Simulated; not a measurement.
Results of a calculation; reference values are marked as such.
The radon ion Rn16+, 70 electrons, occupied as [Xe] 4f14 5d2.

Code: a radial shooting solver on a logarithmic mesh with Libxc functionals. Model: non-relativistic Kohn-Sham, LDA (Slater exchange, Perdew-Wang correlation), spin-unpolarised, spherical densities, point nucleus; relativity is left out, which matters for an element this heavy.

Energy parts (eV):
total: -592593.26
kinetic: 592430.31
electron-nucleus: -1386097.91
Hartree: 211129.87
exchange-correlation: -10055.53

Orbitals (lengths in bohr, moments of r in powers of bohr; <r^-3> diverges for s and p1/2):
orbital,occ.,eigenvalue (eV),<r^-3>,<1/r>
1s,2,-87531.49,-,85.40
2s,2,-15197.78,-,20.19
2p,6,-14680.08,22770,20.24
3s,2,-3948.110,-,7.894
3p,6,-3698.209,5071,7.857
3d,10,-3230.520,915.3,7.802
4s,2,-1162.574,-,3.527
4p,6,-1050.374,1266,3.448
4d,10,-841.9477,207.2,3.289
4f,14,-556.0354,50.57,3.026
5s,2,-450.0266,-,1.665
5p,6,-406.6147,319.5,1.591
5d,2,-330.0547,46.78,1.440

The highest occupied level is 5d at -330.05 eV. Summed over all electrons, <r^2> = 14.54 bohr^2, which gives a Langevin (diamagnetic) susceptibility term of -11.5 x 10^-6 cm^3/mol. For comparison, the ionisation energy in NIST's Atomic Spectra Database is 342 eV (theoretical). In exact Kohn-Sham theory the highest level is minus the ionisation energy, but local and semilocal functionals leave it too shallow, through self-interaction and a potential that decays too fast; potentials with the right tail come closer. Virial ratio -V/T = 2.00028.

Beside tabulated values, note that spin-unpolarised runs miss the spin-polarisation part of the exchange energy of open shells.

Time and hardware: the run behind this took 0.1 s of wall time on one thread (processor not recorded).
